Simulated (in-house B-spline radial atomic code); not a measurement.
Spin-orbit splittings of orbital energies (j = l + 1/2 less j = l - 1/2) and ratios of mean radii (lower j over upper j) along the 33-electron series, configuration [Ar] 3d10 4s2 4p3. Computed with an all-electron radial atomic-structure program (B-spline basis): Dirac-Hartree-Fock, average of the configuration, finite nuclei.

```csv
ion,Z,splitting of 2p (eV),radius ratio of 2p,splitting of 3p (eV),radius ratio of 3p,splitting of 3d (eV),radius ratio of 3d
Nd27+,60,522.99,0.92994,109.67,0.95628,23.609,0.98474
Pm28+,61,563.31,0.92744,118.98,0.95482,25.675,0.98423
Sm29+,62,?,?,?,?,?,?
Eu30+,63,651.45,0.92228,139.47,0.95181,30.215,0.98318
Gd31+,64,699.49,0.91962,150.72,0.95025,32.7,0.98263
Tb32+,65,750.36,0.9169,162.69,0.94866,35.336,0.98208
Dy33+,66,804.17,0.91413,175.4,0.94703,38.13,0.98152
Ho34+,67,?,?,?,?,?,?
Er35+,68,921.2,0.90841,203.21,0.94366,44.214,0.98037
Tm36+,69,984.72,0.90546,218.4,0.94192,47.518,0.97977
Yb37+,70,1051.76,0.90245,234.49,0.94015,51.006,0.97917
Lu38+,71,1122.51,0.89939,251.53,0.93833,54.684,0.97855
Hf39+,72,1197.13,0.89626,269.56,0.93647,58.56,0.97793
Ta40+,73,1275.79,0.89306,288.64,0.93457,62.64,0.9773
W41+,74,1358.68,0.88981,308.81,0.93263,66.932,0.97665
Re42+,75,1445.99,0.88648,330.12,0.93065,71.444,0.97599
Os43+,76,1537.92,0.8831,352.63,0.92863,76.183,0.97533
Ir44+,77,1634.69,0.87964,376.39,0.92656,81.157,0.97465
Pt45+,78,?,?,?,?,?,?
Au46+,79,1843.61,0.87252,427.92,0.92228,91.842,0.97327
Hg47+,80,1956.24,0.86885,455.81,0.92008,97.57,0.97256
Tl48+,81,2074.65,0.86512,485.21,0.91782,103.56,0.97184
Pb49+,82,2199.11,0.8613,516.18,0.91552,109.84,0.97111
Bi50+,83,2329.88,0.85741,548.81,0.91316,116.39,0.97037
Po51+,84,2467.26,0.85344,583.18,0.91075,123.24,0.96962
At52+,85,2611.58,0.8494,619.36,0.90829,130.4,0.96886
```

(1) Fill in the row of Sm29+.

(2) Fill in the row of Ho34+.

(3) Fill in the row of Pt45+.

(4) With what power of Z does the column «splitting of 3d (eV)» change over this range?

Answers

(1) splitting of 2p (eV): 606.09; radius ratio of 2p: 0.92489; splitting of 3p (eV): 128.9; radius ratio of 3p: 0.95333; splitting of 3d (eV): 27.876; radius ratio of 3d: 0.98371.

(2) splitting of 2p (eV): 861.07; radius ratio of 2p: 0.9113; splitting of 3p (eV): 188.89; radius ratio of 3p: 0.94537; splitting of 3d (eV): 41.087; radius ratio of 3d: 0.98095.

(3) splitting of 2p (eV): 1736.51; radius ratio of 2p: 0.87612; splitting of 3p (eV): 401.46; radius ratio of 3p: 0.92444; splitting of 3d (eV): 86.374; radius ratio of 3d: 0.97396.

(4) A fit of the logarithm of its size against log Z from Z = 60 to 85 has slope 4.90. An unscreened hydrogenic electron would give 4 at low Z; screening and relativity both raise the apparent power.

Time and hardware: 26 timed runs behind this took 0.44 to 1.2 s of wall time each (median 0.59 s), on one thread (processor not recorded).
